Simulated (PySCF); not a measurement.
This PySCF input asks for the NMR shieldings of `C=C(C)[Se][SiH3]`, C3H8SeSi; the geometry comes from GFN2-xTB.

```python
import basis_set_exchange as bse
import numpy as np
from pyscf import gto, dft
from pyscf.prop import nmr

atoms = """
C    -0.577651    0.740024    0.964531
C    -0.784881   -0.099762   -0.035785
C    -2.131848   -0.576782   -0.471604
Se    0.642425   -0.848265   -1.103252
Si    2.531615    0.054348   -0.212683
H    -1.406276    1.134348    1.530418
H     0.402960    1.069822    1.262439
H    -2.186271   -1.662983   -0.392720
H    -2.301206   -0.314022   -1.516187
H    -2.914160   -0.133846    0.139801
H     2.480959    1.509883   -0.328323
H     3.584167   -0.518947   -1.039303
H     2.655779   -0.353332    1.184941
"""
names = dict.fromkeys(["C", "Se", "Si", "H"], "pcSseg-1")
basis = {el: gto.basis.parse(bse.get_basis(n, elements=[el], fmt="nwchem")) for el, n in names.items()}
mol = gto.M(atom=atoms, basis=basis, charge=0, verbose=0)
mf = dft.RKS(mol, xc="PBE0")
mf.grids.level = 2
mf.grids.alignment = dft.numint.BLKSIZE   # the property module wants whole blocks of grid points
mf.conv_tol = 1e-9
mf.kernel()

calc = nmr.RKS(mf)   # GIAO
C = mf.mo_coeff
Co = C[:, mf.mo_occ > 0]
resp = mf.gen_response(singlet=True, hermi=2)
def vind(x):   # induced exchange potential for any number of trial vectors
    d = np.einsum("pi,xij,qj->xpq", C, 2 * x.reshape(-1, C.shape[1], Co.shape[1]), Co, optimize=True)
    return np.einsum("xpq,pi,qj->xij", resp(d - d.transpose(0, 2, 1)), C, Co, optimize=True).ravel()
mo1, _ = nmr.rhf.solve_mo1(calc, with_cphf=vind)
sigma = calc.kernel(mo1)
for i, s in enumerate(sigma):   # ppm
    print("%2d %-2s %9.2f" % (i, mol.atom_pure_symbol(i), np.trace(s) / 3))
```

**Question.** Give the expected output.

**Answer.** 
```
 0 C      67.87
 1 C      30.89
 2 C     157.43
 3 Se   1829.93
 4 Si    417.88
 5 H      26.09
 6 H      26.77
 7 H      29.44
 8 H      29.45
 9 H      29.56
10 H      27.07
11 H      27.28
12 H      27.07
```

These numbers come from an equivalent density-fitted implementation of the same equations, which agrees with the script to about 0.01 ppm for H and up to a few tenths of a ppm for heavy atoms, so last digits may differ.

Relativistic effects, spin–orbit coupling among them, are left out; they matter for Se and for the light atoms bonded to it.

Size and cost of the density-fitted run: 156 basis functions, 28 s wall time on 1 thread of an Arm Neoverse V1, shared host; peak memory 0.69 GiB.
